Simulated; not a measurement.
A set of 12 reactions (group exchange), with CCSD(T)/CBS values in kJ/mol:

```json
{"reaction": "`[SeH][SiH]([SeH])[SeH]` + `[CH3][GaH2]` → `[CH3][GaH][SeH]` + `[SeH][SiH2][SeH]`", "ΔE": "-59.2"}
{"reaction": "`[Cl][Ti]([Cl])([Cl])[c]1ccccc1` + `N#CN` → `[NH2][Ti]([Cl])([Cl])[Cl]` + `N#Cc1ccccc1`", "ΔE": "-135.7"}
{"reaction": "`[SiH3]N([SiH3])[SiH2]Cl` + `[SiH3][GeH2][SiH3]` → `[SiH3][GeH]([SiH3])[SiH3]` + `[SiH3]N[SiH2]Cl`", "ΔE": "26.4"}
{"reaction": "`N#CCB(O)F` + `[SiH3]Br` → `OB(F)[SiH2]Br` + `CC#N`", "ΔE": "17.1"}
{"reaction": "`C[NH][GaH][InH2]` + CH₄ → `C[NH][GaH][CH3]` + `[InH3]`", "ΔE": "79.0"}
{"reaction": "`FC(F)C(F)F` + `CF` → `FCC(F)C(F)F` + H–F", "ΔE": "-36.8"}
{"reaction": "`C[SiH2][SiH](O)O` + `CSS` → `C[SiH2]CSS` + `O[SiH2]O`", "ΔE": "-12.2"}
{"reaction": "`N=C(F)[SiH2][GeH3]` + CH₄ → `C[SiH2][GeH3]` + `N=CF`", "ΔE": "0.5"}
{"reaction": "`C[SiH2]CS` + `F[SiH3]` → `C[SiH2]C[SiH2]F` + H₂S", "ΔE": "-71.0"}
{"reaction": "`CO[SiH](C)S` + BH₃ → `B[SiH](C)OC` + H₂S", "ΔE": "97.2"}
{"reaction": "`CO[C](=N)[GeH3]` + `C=C=CC` → `C=C=C[CH2][GeH3]` + `COC=N`", "ΔE": "-5.1"}
{"reaction": "`[SiH3][AlH][SiH]1CO1` + `CCCCl` → `[SiH3][AlH][CH2]CCl` + `C[SiH]1CO1`", "ΔE": "-29.8"}
```

Program: an electronic-structure code. Geometries: PBE0-D4/def2-TZVP. ΔE: electronic, gas phase. CBS: MP2 limit from def2 TZ/QZ plus the TZ coupled-cluster correction, frozen cores. This one scheme is used for every species. DFT in def2-TZVPP. B3LYP here is the variant with VWN-RPA as its local correlation; programs differ in this. def2 core potentials past Kr. For Br, Ga, Ge, In, Se, Ti outer-core shells are correlated without core-valence functions, which leaves a few kJ/mol of doubt a bond. Scalar relativity is left out up to krypton. One conformer a species, not always the lowest.

(1) Give the mean, mean absolute and largest difference (level minus CCSD(T)/CBS, kJ/mol) for: PBE-D4, r2SCAN-D4, PBE0-D4, B3LYP-D4, ωB97M-V, B2PLYP, B3LYP, HF/def2-TZVPP, MP2/def2-TZVPP, CCSD/def2-TZVPP, CCSD(T)/def2-TZVPP, HF/def2-QZVPP, MP2/def2-QZVPP, SCS-MP2/def2-QZVPP. (Estimate.)

The largest T1 diagnostic in the set is 0.025, for `[NH2][Ti]([Cl])([Cl])[Cl]` (customary mark 0.02).

CCSD(T)/CBS is a level of theory with its own doubt, and the functionals carry their triple-zeta basis error, so these figures describe this set and don't rank the functionals.

## Answers

(1) The calculation gave: 
```json
{"level": "PBE-D4", "mean": "2.3", "mean absolute": "8.0", "largest": "15.2"}
{"level": "r2SCAN-D4", "mean": "1.3", "mean absolute": "3.4", "largest": "14.4"}
{"level": "PBE0-D4", "mean": "1.5", "mean absolute": "4.9", "largest": "11.2"}
{"level": "B3LYP-D4", "mean": "2.7", "mean absolute": "3.5", "largest": "14.2"}
{"level": "ωB97M-V", "mean": "0.4", "mean absolute": "3.4", "largest": "9.8"}
{"level": "B2PLYP", "mean": "0.9", "mean absolute": "3.0", "largest": "13.7"}
{"level": "B3LYP", "mean": "1.3", "mean absolute": "5.7", "largest": "20.9"}
{"level": "HF/def2-TZVPP", "mean": "2.2", "mean absolute": "7.8", "largest": "28.3"}
{"level": "MP2/def2-TZVPP", "mean": "-0.2", "mean absolute": "3.4", "largest": "9.0"}
{"level": "CCSD/def2-TZVPP", "mean": "-0.3", "mean absolute": "2.9", "largest": "6.8"}
{"level": "CCSD(T)/def2-TZVPP", "mean": "-0.1", "mean absolute": "2.1", "largest": "5.1"}
{"level": "HF/def2-QZVPP", "mean": "2.2", "mean absolute": "8.2", "largest": "28.6"}
{"level": "MP2/def2-QZVPP", "mean": "-0.1", "mean absolute": "3.9", "largest": "10.7"}
{"level": "SCS-MP2/def2-QZVPP", "mean": "1.0", "mean absolute": "3.5", "largest": "6.9"}
```

Wall-clock times of runs on species here (2 to 15 atoms): PBE-D4/def2-TZVPP single point (46 runs), 0.2 to 9 s each on 2 to 4 threads, plus one NVIDIA H100 GPU for 4 of the runs; B3LYP-D4/def2-TZVPP single point (46 runs), 0.25 to 12 s each on 2 to 4 threads, plus one NVIDIA H100 GPU for 4 of the runs; B97M-V/def2-TZVPP single point (40 runs), 0.45 to 20 s each on 2 to 4 threads, plus one NVIDIA H100 GPU for 2 of the runs; CCSD(T)/def2-QZVPP single point (11 runs), 0.75 s to 5.7 min each on 2 to 4 threads; MP2/def2-QZVPP single point (35 runs), 4.9 to 57 s each on 2 to 4 threads, plus one NVIDIA H100 GPU for 4 of the runs; PBE0-D4/def2-TZVP vibrational analysis (40 runs), 1.2 s to 6.1 min each on 2 to 4 threads, plus one NVIDIA H100 GPU for 2 of the runs. They ran on various AMD EPYC, Arm Neoverse and Intel Xeon processors (where recorded). Some hosts and some GPUs were shared, so the times are rough. The program was a development build.
